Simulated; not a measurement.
Fractional charge and spin in the 6d shell of dubnium: the spin-up occupation runs from 1 to 2 and the spin-down occupation from 0 to 1; the fullest corner is Db2+, [Rn] 5f14 6d(up 2, down 1). Calculated with a radial shooting solver on a logarithmic mesh with Libxc functionals: scalar-relativistic Kohn-Sham, BLYP, spin-polarised, spherical densities, point nucleus. Energy (eV) above the fullest corner. The planes named below are the two flat planes that join the four corners, with an edge along up + down = one added electron.

| down \ up | 1 | 1.25 | 1.5 | 1.75 | 2 |
|---|---|---|---|---|---|
| 0 | 54.947 | 45.675 | 37.076 | 29.139 | 21.852 |
| 0.25 | 45.846 | 37.282 | 29.376 | 22.118 | 15.495 |
| 0.5 | 37.409 | 29.539 | 22.314 | 15.721 | 9.745 |
| 0.75 | 29.623 | 22.434 | 15.874 | 9.930 | 4.586 |
| 1 | 22.475 | 15.953 | 10.042 | 4.730 | 0.000 |

Corners above the fullest one (they belong to Db3+ and the next ion): (up 2, down 0) 21.852 eV, (up 1, down 1) 22.475 eV, (up 1, down 0) 54.947 eV. With half an added electron in each spin the energy lies 0.150 eV from the planes, and with half an added electron in spin up alone -1.324 eV. The planes are only a guide here: the flat-plane condition holds for ground states with one frontier orbital, while this shell is degenerate and averaged over m.

Timing: 25 timed runs behind this took 0.51 to 0.54 s of wall time each (median 0.52 s), on one thread (processor not recorded).
